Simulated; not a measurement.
Results of a calculation; reference values are marked as such.
Se II, 33 electrons, occupied as [Ar] 3d10 4s2 4p2 4d1 (not the ground configuration).

Level of theory: Dirac Kohn-Sham, LDA (Slater exchange, Perdew-Wang correlation), spin-unpolarised, spherical densities, finite nucleus; open shells fill j = l - 1/2 first; Fermi nuclear charge, rms radius 4.14 fm (a radial shooting solver on a logarithmic mesh with Libxc functionals).

Energy parts (eV):
total: -66016.842
kinetic: 67576.789
electron-nucleus: -159027.902
Hartree: 27725.538
exchange-correlation: -2291.267

Orbitals (lengths in bohr, moments of r in powers of bohr; r(max) is where P^2 peaks):
1s1/2: occ. 2; eigenvalue (eV) -12494.52; <r^4> 0.00001771; <r^2> 0.002623; r(max) 0.02884
2s1/2: occ. 2; eigenvalue (eV) -1618.854; <r^4> 0.003564; <r^2> 0.04535; r(max) 0.1648
2p1/2: occ. 2; eigenvalue (eV) -1455.308; <r^4> 0.002462; <r^2> 0.03492; r(max) 0.1296
2p3/2: occ. 4; eigenvalue (eV) -1413.626; <r^4> 0.002651; <r^2> 0.03638; r(max) 0.1327
3s1/2: occ. 2; eigenvalue (eV) -227.3845; <r^4> 0.2321; <r^2> 0.3809; r(max) 0.5029
3p1/2: occ. 2; eigenvalue (eV) -171.4233; <r^4> 0.2725; <r^2> 0.3991; r(max) 0.4946
3p3/2: occ. 4; eigenvalue (eV) -165.5355; <r^4> 0.2926; <r^2> 0.4136; r(max) 0.5033
3d3/2: occ. 4; eigenvalue (eV) -68.6413; <r^4> 0.5378; <r^2> 0.4908; r(max) 0.4495
3d5/2: occ. 6; eigenvalue (eV) -67.7422; <r^4> 0.5528; <r^2> 0.4976; r(max) 0.4523
4s1/2: occ. 2; eigenvalue (eV) -30.2685; <r^4> 17.40; <r^2> 3.323; r(max) 1.472
4p1/2: occ. 2; eigenvalue (eV) -18.6876; <r^4> 36.87; <r^2> 4.708; r(max) 1.685
4p3/2: occ. 0; eigenvalue (eV) -18.1892; <r^4> 39.45; <r^2> 4.872; r(max) 1.715
5s1/2: occ. 0; eigenvalue (eV) -6.7251; <r^4> 861.4; <r^2> 24.13; r(max) 4.152
4d3/2: occ. 1; eigenvalue (eV) -5.1312; <r^4> 559.9; <r^2> 17.50; r(max) 2.992
4d5/2: occ. 0; eigenvalue (eV) -5.1091; <r^4> 568.5; <r^2> 17.65; r(max) 3.008
5p1/2: occ. 0; eigenvalue (eV) -4.5085; <r^4> 2029; <r^2> 37.01; r(max) 5.167
5p3/2: occ. 0; eigenvalue (eV) -4.4396; <r^4> 2123; <r^2> 37.89; r(max) 5.236

The highest occupied level is 4d3/2 at -5.131 eV. The configuration is held as typed, so some empty levels lie below it. Summed over all electrons, <r^2> = 42.04 bohr^2, which gives a Langevin (diamagnetic) susceptibility term of -33.3 x 10^-6 cm^3/mol. The electron density at the nucleus is 3.957e+04 e/bohr^3. The density falls to 0.001 e/bohr^3 at r = 4.36 bohr.

The run behind this took 0.14 s (wall time) on one thread (processor not recorded).
